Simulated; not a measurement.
Exchange energies: the exact (Fock) value of the Kohn-Sham orbitals and density-functional approximations, as 100 (|E| - |E exact|)/|E exact|, negative where the magnitude is too small. Species: Pd [Kr] 4d10; Mo [Kr] 4d5 5s1; Fr+ [Rn]. All-electron calculation, non-relativistic Kohn-Sham, r2SCAN, spin-polarised, spherical densities, point nucleus; meta-GGA in the generalised Kohn-Sham scheme. Program: a radial shooting solver on a logarithmic mesh with Libxc functionals. Every spin shell is full or empty, so the densities are truly spherical. Functionals are evaluated on that one density, not self-consistently.

| functional | Pd | Mo | Fr+ |
|---|---|---|---|
| exact (hartree) | -139.033 | -119.853 | -394.297 |
| LDA | -4.98 | -5.19 | -3.72 |
| revPBE | -0.23 | -0.25 | -0.31 |
| RPBE | -0.18 | -0.19 | -0.28 |
| PW91 | +0.04 | +0.02 | -0.01 |
| OPTX | +1.19 | +1.06 | +1.93 |
| B86b | +0.05 | +0.04 | -0.06 |
| G96 | +0.38 | +0.35 | +0.42 |
| EV93 | -0.19 | -0.15 | -0.59 |
| APBE | +0.38 | +0.38 | +0.18 |
| revTPSS | -0.86 | -0.85 | -0.94 |
| SCAN | +0.22 | +0.24 | +0.01 |
| r2SCAN | -0.05 | -0.04 | -0.23 |
| MS2 | -0.52 | -0.49 | -0.71 |

Time and hardware: 3 timed runs behind this needed 0.2 to 0.3 s of wall time each, on one thread (processor not recorded).
